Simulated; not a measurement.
`FC(F)[SiH2][SiH3]`, charge 0, multiplicity 1.

Task: Give a relaxed structure at PBE0-D4/def2-TZVP (the Gaussian-basis code of the program). (Estimate.)

Result: The calculation gave: 
Z-matrix (Å, degrees):
```
C
F 1 1.367
Si 1 1.925 2 110.1
F 1 1.367 2 107.2 3 119.7
H 1 1.096 2 107.2 3 -125.4
Si 3 2.339 1 109.4 2 59.0
H 3 1.487 1 107.0 2 -179.4
H 3 1.487 1 107.0 2 -62.7
H 6 1.485 3 109.9 1 60.1
H 6 1.487 3 109.0 1 179.7
H 6 1.485 3 109.9 1 -60.8
```
Point group Cs.
This is one stationary point; other conformers may exist.

Wall-clock time of a run on this molecule (11 atoms): PBE0-D4/def2-TZVP relaxation, 26 s. It ran on 4 threads of Arm Neoverse V1. The host was shared, so the time is rough. The program was a development build.
